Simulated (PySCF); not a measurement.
C3H6Cl2Si. Atoms are numbered in the order given.

```xyz
12

C     -3.7219    -0.2066     0.0000
C     -2.3294     0.3422     0.0000
C     -1.1968    -0.3812     0.0000
Si     0.4624     0.4227     0.0000
Cl     1.5434    -0.1558    -1.6752
Cl     1.5434    -0.1558     1.6752
H     -4.2804     0.1488     0.8834
H     -3.7297    -1.3065     0.0000
H     -4.2804     0.1488    -0.8834
H     -2.2579     1.4395     0.0000
H     -1.2611    -1.4771     0.0000
H      0.3477     1.8994     0.0000
```
Charge 0, spin multiplicity 1.

Coordinates come from a B3LYP-D3(BJ)/def2-SVP optimisation. The structure was generated by enumeration; whether it is a known compound was not checked. The values are those of a single conformer.

Computed with PySCF with CAM-B3LYP/def2-TZVP.

ESP charges are fitted to the potential on shells at 1.4 to 2.0 van der Waals radii. Atomic charges (e):

```tsv
atom	ESP fit	IAO	Mulliken	Löwdin	meta-Löwdin
C1	-0.59	-0.41	-0.35	-0.29	-0.33
C2	0.17	-0.07	-0.08	-0.18	-0.04
C3	-0.33	-0.49	-0.25	-0.30	-0.40
Si4	0.09	1.02	0.54	-0.30	0.88
Cl5	-0.10	-0.33	-0.23	0.21	-0.30
Cl6	-0.10	-0.33	-0.23	0.21	-0.30
H7	0.18	0.15	0.13	0.13	0.13
H8	0.17	0.15	0.12	0.13	0.12
H9	0.18	0.15	0.13	0.13	0.13
H10	0.10	0.14	0.13	0.14	0.11
H11	0.21	0.15	0.13	0.15	0.12
H12	0.03	-0.14	-0.04	-0.03	-0.10
```

Computed Mayer and Wiberg (Löwdin basis) orders of the bonds:
```tsv
bond	Mayer	Wiberg
C1–C2	0.95	1.31
C2–C3	1.85	2.04
C3–Si4	1.02	1.16
Si4–Cl5	1.17	1.79
Si4–Cl6	1.17	1.79
C1–H7	0.96	0.89
C1–H8	0.98	0.90
C1–H9	0.96	0.89
C2–H10	0.94	0.82
C3–H11	0.94	0.83
Si4–H12	0.94	0.91
```
